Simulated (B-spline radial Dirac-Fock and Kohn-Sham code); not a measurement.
The computed values come from a radial finite-basis atomic code: Dirac-Fock (average of configuration) total-energy differences with a finite nucleus, the Breit interaction including its frequency dependence, and self-energy and vacuum-polarisation corrections. Electron correlation is not included.

**Question.** Identify the element and charge state from the binding energies below (tabulated ground configuration; the least bound level is included).

```tsv
level	binding energy (eV)
2p1/2	22077.5
2p3/2	18683.3
3s	7506.5
3p3/2	6355.1
3d3/2	5813.6
4s	3373.3
4d	2688.8
```

**Answer.** Th⁴⁸⁺: Z = 90 with 42 electrons, [Kr] 4d6.

**Question.** Identify the element and charge state from the binding energies below (tabulated ground configuration; the least bound level is included).

```
level  binding energy (eV)
    K              43378.0
   L1               9325.4
   L2               8967.8
   L3               8512.5
   M1               3688.6
 M2,3               3498.6
```

**Answer.** Ce⁴⁴⁺: Z = 58 with 14 electrons, [Ne] 3s2 3p2. The hydrogen-like estimate √(E/Ry) = 56.5 for the K level lies 1.5 below Z (screening lowers it, relativity raises it); the outermost level, at 3498.6 eV, fixes the charge.
